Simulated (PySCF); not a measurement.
Isomers of C6H12O.

All values: wB97X-D/def2-SVPD (PySCF) at GFN2-xTB geometries, gas phase, one conformer each. Core orbitals are frozen in the response; Δα² is half the sum of the squared differences of the principal polarisabilities.

Question: Rank by dipole moment, lowest first.
A. `[OH:1][CH:2]1[CH2:3][CH2:4][CH2:5][CH2:6][CH2:7]1` with H–O1–C2–C3 -62°, O1–C2–C3–C4 -178°, C2–C3–C4–C5 -58°, C3–C4–C5–C6 57°, C4–C5–C6–C7 -57°
B. `[CH3:1][CH:2]([CH3:3])[C@@H:4]([CH3:5])[CH:6]=[O:7]` with C1–C2–C4–C5 163°, C2–C4–C6–O7 83°
C. `[CH3:1]/[CH:2]=[C:3](/[CH3:4])[CH2:5][O:6][CH3:7]` with C2–C3–C5–O6 -113°, C3–C5–O6–C7 69°
D. `[CH3:1][O:2]/[CH:3]=[CH:4]/[CH:5]([CH3:6])[CH3:7]` with C1–O2–C3–C4 0°, C3–C4–C5–C6 -119° ((E)1-methoxy-3-methyl-1-butene)

Answer: D (0.98 D), C (1.45 D), A (1.89 D), B (2.93 D).

Question: Rank by polarisability anisotropy Δα, lowest first.
A. `[CH3:1][O:2]/[CH:3]=[CH:4]\[CH:5]([CH3:6])[CH3:7]` with C1–O2–C3–C4 -173°, C3–C4–C5–C6 115°
B. `[CH3:1]/[CH:2]=[CH:3]/[O:4][CH:5]([CH3:6])[CH3:7]` with C2–C3–O4–C5 0°, C3–O4–C5–C6 159°
C. `[CH2:1]1[CH2:2][CH2:3][CH2:4][O:5][CH2:6][CH2:7]1` with C7–C1–C2–C3 -73°, C1–C2–C3–C4 54°, C2–C3–C4–O5 -73°, C3–C4–O5–C6 95°
D. `[CH3:1][CH:2]([CH3:3])[C@@H:4]([CH3:5])[CH:6]=[O:7]` with C1–C2–C4–C5 163°, C2–C4–C6–O7 83°
E. `[CH3:1]/[CH:2]=[C:3](/[CH3:4])[CH2:5][O:6][CH3:7]` with C2–C3–C5–O6 -113°, C3–C5–O6–C7 69°
F. `[CH3:1][O:2]/[CH:3]=[CH:4]/[CH:5]([CH3:6])[CH3:7]` with C1–O2–C3–C4 0°, C3–C4–C5–C6 -119° ((E)1-methoxy-3-methyl-1-butene)

Answer: D (1.22 Å³), C (1.87 Å³), E (3.21 Å³), F (4.08 Å³), B (4.46 Å³), A (5.10 Å³).

Question: Rank by HOMO energy, highest first.
A. `[OH:1][CH:2]1[CH2:3][CH2:4][CH2:5][CH2:6][CH2:7]1` with H–O1–C2–C3 -62°, O1–C2–C3–C4 -178°, C2–C3–C4–C5 -58°, C3–C4–C5–C6 57°, C4–C5–C6–C7 -57°
B. `[CH3:1]/[CH:2]=[C:3](/[CH3:4])[CH2:5][O:6][CH3:7]` with C2–C3–C5–O6 -113°, C3–C5–O6–C7 69°
C. `[OH:1][CH2:2][CH:3]1[CH2:4][CH2:5][CH2:6][CH2:7]1` with H–O1–C2–C3 -55°, O1–C2–C3–C4 -60°, C2–C3–C4–C5 -156°, C3–C4–C5–C6 42°, C4–C5–C6–C7 -35°, C5–C6–C7–C3 14° (cyclopentanemethanol)
D. `[CH3:1][CH:2]([CH3:3])[C@@H:4]([CH3:5])[CH:6]=[O:7]` with C1–C2–C4–C5 163°, C2–C4–C6–O7 83° (2,3-dimethylbutanal)
E. `[CH3:1][CH2:2][C@@H:3]([CH3:4])[C:5]([CH3:6])=[O:7]` with C1–C2–C3–C4 173°, C2–C3–C5–C6 141°
F. `[CH3:1][O:2]/[CH:3]=[CH:4]\[CH:5]([CH3:6])[CH3:7]` with C1–O2–C3–C4 -173°, C3–C4–C5–C6 115°

Answer: F (-8.12 eV), B (-8.85 eV), E (-9.07 eV), D (-9.22 eV), A (-9.46 eV), C (-9.65 eV).

All values together:

```json
{"SMILES": "CO/C=C\\C(C)C", "μ (D)": "1.42", "HOMO (eV)": "-8.12", "LUMO (eV)": "2.36", "α (Å³)": "12.08", "Δα (Å³)": "5.10"}
{"SMILES": "C/C=C/OC(C)C", "μ (D)": "1.12", "HOMO (eV)": "-8.12", "LUMO (eV)": "2.42", "α (Å³)": "11.74", "Δα (Å³)": "4.46"}
{"SMILES": "C1CCCOCC1", "μ (D)": "1.42", "HOMO (eV)": "-9.05", "LUMO (eV)": "2.41", "α (Å³)": "10.84", "Δα (Å³)": "1.87"}
{"SMILES": "OCC1CCCC1", "μ (D)": "1.78", "HOMO (eV)": "-9.65", "LUMO (eV)": "2.27", "α (Å³)": "10.86", "Δα (Å³)": "2.04"}
{"SMILES": "CO/C=C/C(C)C", "μ (D)": "0.98", "HOMO (eV)": "-8.26", "LUMO (eV)": "2.36", "α (Å³)": "11.81", "Δα (Å³)": "4.08"}
{"SMILES": "C/C=C(/C)COC", "μ (D)": "1.45", "HOMO (eV)": "-8.85", "LUMO (eV)": "2.17", "α (Å³)": "11.64", "Δα (Å³)": "3.21"}
{"SMILES": "CC[C@@H](C)C(C)=O", "μ (D)": "2.86", "HOMO (eV)": "-9.07", "LUMO (eV)": "1.44", "α (Å³)": "11.09", "Δα (Å³)": "1.12"}
{"SMILES": "CC(C)[C@@H](C)C=O", "μ (D)": "2.93", "HOMO (eV)": "-9.22", "LUMO (eV)": "1.05", "α (Å³)": "11.04", "Δα (Å³)": "1.22"}
{"SMILES": "OC1CCCCC1", "μ (D)": "1.89", "HOMO (eV)": "-9.46", "LUMO (eV)": "2.39", "α (Å³)": "10.85", "Δα (Å³)": "1.69"}
```

Conformers: `[CH3:1][O:2]/[CH:3]=[CH:4]\[CH:5]([CH3:6])[CH3:7]` with C1–O2–C3–C4 -173°, C3–C4–C5–C6 115°; `[CH3:1]/[CH:2]=[CH:3]/[O:4][CH:5]([CH3:6])[CH3:7]` with C2–C3–O4–C5 0°, C3–O4–C5–C6 159°; `[CH2:1]1[CH2:2][CH2:3][CH2:4][O:5][CH2:6][CH2:7]1` with C7–C1–C2–C3 -73°, C1–C2–C3–C4 54°, C2–C3–C4–O5 -73°, C3–C4–O5–C6 95°; `[OH:1][CH2:2][CH:3]1[CH2:4][CH2:5][CH2:6][CH2:7]1` with H–O1–C2–C3 -55°, O1–C2–C3–C4 -60°, C2–C3–C4–C5 -156°, C3–C4–C5–C6 42°, C4–C5–C6–C7 -35°, C5–C6–C7–C3 14°; `[CH3:1][O:2]/[CH:3]=[CH:4]/[CH:5]([CH3:6])[CH3:7]` with C1–O2–C3–C4 0°, C3–C4–C5–C6 -119°; `[CH3:1]/[CH:2]=[C:3](/[CH3:4])[CH2:5][O:6][CH3:7]` with C2–C3–C5–O6 -113°, C3–C5–O6–C7 69°; `[CH3:1][CH2:2][C@@H:3]([CH3:4])[C:5]([CH3:6])=[O:7]` with C1–C2–C3–C4 173°, C2–C3–C5–C6 141°; `[CH3:1][CH:2]([CH3:3])[C@@H:4]([CH3:5])[CH:6]=[O:7]` with C1–C2–C4–C5 163°, C2–C4–C6–O7 83°; `[OH:1][CH:2]1[CH2:3][CH2:4][CH2:5][CH2:6][CH2:7]1` with H–O1–C2–C3 -62°, O1–C2–C3–C4 -178°, C2–C3–C4–C5 -58°, C3–C4–C5–C6 57°, C4–C5–C6–C7 -57°.

Run times: 9 timed runs behind this (TDDFT wB97X-D/def2-SVPD; inputs of 19 atoms) needed 38 to 85 s of wall time each (median 57 s), on one thread (processor not recorded).
